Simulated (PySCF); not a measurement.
Run record: geometry optimisation, `CO[Si@@H](O)[SeH]`.

Method: PBE0-D3(BJ)/def2-SVP geometry optimisation, gas phase (PySCF 2.14.0). Start geometry: GFN2-xTB. The input is one job of a driver script: a line of settings, then coordinates in Å.

Command:
```bash
OMP_NUM_THREADS=1 python probes_run.py task.json out
```

Input:
```
{"job": {"xc": "PBE0", "basis": "def2-SVP", "d3": "d3bj", "grid": 1, "shake": 0.01, "kind": "geom"}, "charge": 0, "multiplicity": 1}
C     -1.524730    -1.024240    -0.756500
O     -0.988540     0.231830    -0.435410
Si     0.523070     0.706780    -0.662660
O      0.803810     2.062140     0.186470
Se     1.885090    -1.015980     0.063820
H     -0.916440    -1.815110    -0.409680
H     -1.656930    -1.091260    -1.841880
H     -2.505030    -1.057730    -0.283420
H      0.891300     1.074820    -1.994430
H      0.446320     2.147070     1.094600
H      3.080200    -0.244150     0.143170
```

Output:
```
step   0  E = -2882.16512005  max force = 0.034199
step   1  E = -2882.17289578  max force = 0.007341
step   2  E = -2882.17333935  max force = 0.001256
step   3  E = -2882.17341530  max force = 0.000871
step   4  E = -2882.17356699  max force = 0.002367
step   5  E = -2882.17368021  max force = 0.002402
step   6  E = -2882.17378053  max force = 0.001293
step   7  E = -2882.17385656  max force = 0.000989
step   8  E = -2882.17390095  max force = 0.001218
step   9  E = -2882.17401239  max force = 0.001540
step  10  E = -2882.17404356  max force = 0.001378
step  11  E = -2882.17406802  max force = 0.000676
step  12  E = -2882.17407250  max force = 0.001067
step  13  E = -2882.17407554  max force = 0.001538
step  14  E = -2882.17409228  max force = 0.001210
step  15  E = -2882.17410101  max force = 0.000470
step  16  E = -2882.17409792  max force = 0.000343
step  17  E = -2882.17409602  max force = 0.000219
step  18  E = -2882.17409501  max force = 0.000185
step  19  E = -2882.17409529  max force = 0.000189
optimisation converged
```

Energies in Eh; «max force» is the largest Cartesian gradient component in Eh/bohr.

**Question.** Give the first gradient maximum in eV/Å.

**Answer.** With 1 Eh/bohr = 51.422 eV/Å, 1.759 eV/Å.

Main results: final energy -2882.17410 Eh after 19 steps; dipole 0.64 D.

Time: 2.1 min of wall time; peak memory 0.51 GiB. Hardware: Arm Neoverse V1, one thread, no GPU, on a shared host.
Labels such as C1 count atoms from 1, the log's own numbers from 0.
